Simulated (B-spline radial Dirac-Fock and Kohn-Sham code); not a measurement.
## How the binding energies of Mt³⁵⁺ add up

System: the Mt³⁵⁺ ion, [Xe] 4f14 5d6 (predicted ground configuration); nuclear rms radius 6.0196 fm (A = 277).

Calculated with a B-spline atomic structure program, using Dirac-Fock (average of configuration) total-energy differences with a finite nucleus, the Breit interaction including its frequency dependence, and self-energy and vacuum-polarisation corrections. Correlation energy is missing from these numbers. Energies are counted from the vacuum level.

All terms are in eV, carry their sign (relaxation lowers the binding energy) and add up to the binding energy; ⟨r⟩ is the mean radius of the orbital in the initial state.

```tsv
subshell	−ε (Koopmans)	relaxation	Gaunt	retardation	self-energy	vacuum polarisation	binding energy	⟨r⟩ (bohr)
1s	179921.9	-108.06	-984.51	95.44	-714.34	237.26	178447.7	0.010
2s	37186.4	-57.09	-134.30	11.44	-133.71	44.53	36917.3	0.042
2p1/2	36136.5	-64.76	-221.30	16.74	-26.54	9.99	35850.7	0.033
2p3/2	26834.1	-53.72	-123.77	32.67	-12.05	-1.18	26676.1	0.046
3s	10795.9	-27.05	-29.53	2.80	-31.09	10.74	10721.8	0.112
3p1/2	10302.4	-29.17	-46.91	2.76	-7.04	2.70	10224.8	0.104
3p3/2	8046.5	-23.59	-25.79	7.13	-3.53	-0.38	8000.3	0.127
3d3/2	7291.5	-27.79	-20.25	2.16	1.59	-0.43	7246.8	0.108
3d5/2	6894.9	-26.13	-14.56	2.34	0.67	-0.39	6856.8	0.114
4s	3846.4	-8.34	-8.13	0.82	-8.89	3.10	3824.9	0.239
4p1/2	3608.7	-8.74	-12.67	0.74	-1.87	0.77	3587.0	0.235
4p3/2	2958.5	-6.38	-6.47	1.96	-0.92	-0.14	2946.5	0.275
4d3/2	2590.2	-7.06	-4.41	0.43	0.50	-0.14	2579.5	0.267
4d5/2	2480.6	-6.43	-2.94	0.51	0.26	-0.13	2471.9	0.278
4f5/2	2000.5	-7.71	-1.10	-0.02	0.52	-0.11	1992.1	0.256
4f7/2	1968.7	-7.37	-0.39	0.00	0.40	-0.10	1961.2	0.261
5s	1713.9	-1.38	-2.64	0.27	-2.83	0.99	1708.3	0.462
5p1/2	1601.6	-1.41	-3.91	0.23	-0.57	0.24	1596.2	0.467
5p3/2	1395.3	-0.96	-2.03	0.65	-0.28	-0.05	1392.7	0.530
5d	1209.6	-0.86	-1.02	0.17	0.12	-0.04	1207.9	0.562
```

For the deepest level, K (1s), the Breit terms make up -0.498 % of the binding energy, QED -0.267 % and orbital relaxation -0.061 %.

Spin-orbit splittings: 2p 9174.6 eV, 3p 2224.5 eV, 3d 390.0 eV, 4p 640.5 eV, 4d 107.6 eV, 4f 30.89 eV, 5p 203.6 eV.

Going to the tabulated ground configuration of the next ion removes an electron from O4,5 (5d), computed at 1207.9 eV. NIST lists 1195 ± 5 eV as the ionisation energy of this species (theoretical), -12.94 eV from the computed value. Where a p, d or f shell is open in either ion the computed value averages over both j values and all terms, while the table refers to the lowest levels; that difference holds spin-orbit splitting (largest in heavy or highly charged ions), term energies where several electrons share open shells, and correlation, and it can reach 10 % or more.
